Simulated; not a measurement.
Values are calculated unless marked as measured or tabulated.
Se+, 33 electrons, occupied as [Ar] 3d8 4s2 4p3 4f2 (not the ground configuration).

Level of theory: Dirac Kohn-Sham, OLYP, spin-unpolarised, spherical densities, point nucleus; open shells fill j = l - 1/2 first (a radial shooting solver on a logarithmic mesh with Libxc functionals).

Energy parts (hartree):
| part | energy |
|---|---|
| total | -2424.69416 |
| kinetic | 2483.43196 |
| electron-nucleus | -5797.71320 |
| Hartree | 976.28593 |
| exchange-correlation | -86.69884 |

Orbitals (lengths in bohr, moments of r in powers of bohr; r(max) is where P^2 peaks):
orbital  occ.  eigenvalue (hartree)       <r^4>   r(max)  small-component weight
1s1/2       2             -461.5255  0.00001765  0.02880                1.52e-02
2s1/2       2             -61.37796    0.003534   0.1646                2.98e-03
2p1/2       2             -55.30112    0.002448   0.1296                2.97e-03
2p3/2       4             -53.76763    0.002635   0.1328                2.91e-03
3s1/2       2              -9.84452      0.2091   0.4983                7.35e-04
3p1/2       2              -7.75604      0.2365   0.4893                6.88e-04
3p3/2       4              -7.52833      0.2523   0.4975                6.71e-04
3d3/2       4              -3.93584      0.3571   0.4383                5.65e-04
3d5/2       4              -3.89869      0.3650   0.4407                5.60e-04
4s1/2       2              -1.71421       10.53    1.370                1.41e-04
4p1/2       2              -1.20429       17.19    1.502                1.15e-04
4p3/2       1              -1.17711       18.14    1.524                1.12e-04
4f5/2       2              -0.10955        3708    5.866                7.29e-06
4f7/2       0              -0.10954        3708    5.866                7.28e-06

The highest occupied level is 4f5/2 at -2.981 eV. The density falls to 0.001 e/bohr^3 at r = 5.30 bohr. Summed over all electrons, <r^2> = 117.5 bohr^2, which gives a Langevin (diamagnetic) susceptibility term of -93 x 10^-6 cm^3/mol.

Cost: the run behind this needed 0.14 s (wall time) on one thread (processor not recorded).
